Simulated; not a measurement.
The structure below was handed to an optimiser as a first guess. C3H6Ge2, drawn as [GeH][C]1=C[C@@H]1[GeH3].

```xyz
11

C      0.4969    -0.8871    -0.6242
C      1.1608    -0.7078     0.6548
C      0.8322     0.3860    -0.1527
Ge    -0.7064     1.3782     0.5035
Ge    -0.2721    -2.0265    -1.9638
H      1.5903    -1.1186     1.5616
H      1.6854     0.8748    -0.6659
H     -1.7198     0.4039     1.1575
H     -1.3870     2.1080    -0.6822
H     -0.2371     2.4177     1.5528
H     -1.4433    -2.8285    -1.3414
```
Charge 0, spin multiplicity 1.

Level of theory: PBE0/def2-TZVP, restricted.

After 24 energy evaluations the energy has fallen by 33.2 kcal/mol and the intended bonds are there. The end point (C1): minimum.

Final geometry:
```xyz
11

C      0.2624    -1.0151    -0.5775
C      0.9573    -0.9046     0.5234
C      0.6776     0.3980    -0.1025
Ge    -0.7052     1.6060     0.5693
Ge    -0.1745    -2.1095    -2.1144
H      1.5390    -1.4090     1.2790
H      1.5021     0.9122    -0.6059
H     -1.8028     0.7689     1.2495
H     -1.3237     2.4043    -0.5956
H     -0.1266     2.6116     1.5853
H     -0.8056    -3.2629    -1.2107
```

Another start of this set ends 61.8 kcal/mol lower at this level (C1=[CH][GeH2][Ge][CH2]1; Cs). Bonds are judged by distance (1.2 times the sum of covalent radii, 1.32 for bridging hydrogen, 1.5 where pieces are held stiffly; atoms across a flat four-ring of two O, N, S or halogen bridges, and doubly bridged s-block atoms, are not joined).
